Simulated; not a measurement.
Results of a calculation; reference values are marked as such.
The astatine ion At2+, configuration [Xe] 4f14 5d10 6s1.5 6p3.5 (fractional occupations, a model configuration). Code: a radial shooting solver on a logarithmic mesh with Libxc functionals. Model: Dirac Kohn-Sham, BP86, spin-unpolarised, spherical densities, finite nucleus; open shells fill j = l - 1/2 first; Fermi nuclear charge, rms radius 5.5391 fm.

X-ray form factor f0, the Fourier transform of the density (f0(0) = 83):

sin(theta)/lambda (1/angstrom),f0 (electrons)
0.05,82.025
0.1,79.377
0.15,75.701
0.2,71.645
0.25,67.624
0.3,63.818
0.4,56.965
0.5,51.044
0.6,45.976
0.8,37.968
1,31.860
1.25,25.828
1.5,21.277
2,15.940

Run time: the calculation behind this needed 0.25 s of wall time on one thread (processor not recorded).
